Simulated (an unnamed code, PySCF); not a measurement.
Complex: H2O (SMILES O) (first 3 atoms) with CHF3 (SMILES FC(F)F); geometry from B3LYP-D3(BJ)/def2-TZVP, rigid monomers moved along the line of their centres of mass till O1···H8 is 1.97 Å.
(charge 0, multiplicity 1):
```
atom    x (Å)    y (Å)    z (Å)
----  -------  -------  -------
O      0.2083  -0.0571   0.0333
H      0.3308   0.7735  -0.4386
H      0.6940  -0.7178  -0.4716
F      0.6137   1.1428   3.4488
C      0.2222  -0.0875   3.0712
F     -0.9011  -0.3912   3.7432
F      1.1775  -0.9590   3.4415
H      0.0620  -0.1264   1.9947
```

Counterpoise-corrected where a basis set is named; no monomer relaxation.

Correlated levels freeze the cores. CBS: X⁻³ extrapolation of the correlation energy, Hartree–Fock from the larger set.

Programs: the unnamed code with Gaussian orbitals; PySCF for the dispersion terms.

PBE/def2-TZVPPD gives -2.22 kcal/mol for the interaction energy.

Question: Where do these levels fall relative to PBE: PBE-D3(BJ)/def2-TZVPPD, r2SCAN/def2-TZVPPD, PBE0/def2-TZVPPD, wB97M-V/def2-TZVPPD, MP2/CBS(aug-cc-pVDZ, aug-cc-pVTZ), MP2/CBS(aug-cc-pVDZ, aug-cc-pVTZ) + ΔCCSD(T)/aug-cc-pVDZ.

Answer: PBE-D3(BJ)/def2-TZVPPD -0.53; r2SCAN/def2-TZVPPD -0.07; PBE0/def2-TZVPPD -0.33; wB97M-V/def2-TZVPPD -0.54; MP2/CBS(aug-cc-pVDZ, aug-cc-pVTZ) -0.54; MP2/CBS(aug-cc-pVDZ, aug-cc-pVTZ) + ΔCCSD(T)/aug-cc-pVDZ -0.57 kcal/mol. 0 of 6 lie above PBE; the widest gap is to MP2/CBS(aug-cc-pVDZ, aug-cc-pVTZ) + ΔCCSD(T)/aug-cc-pVDZ.
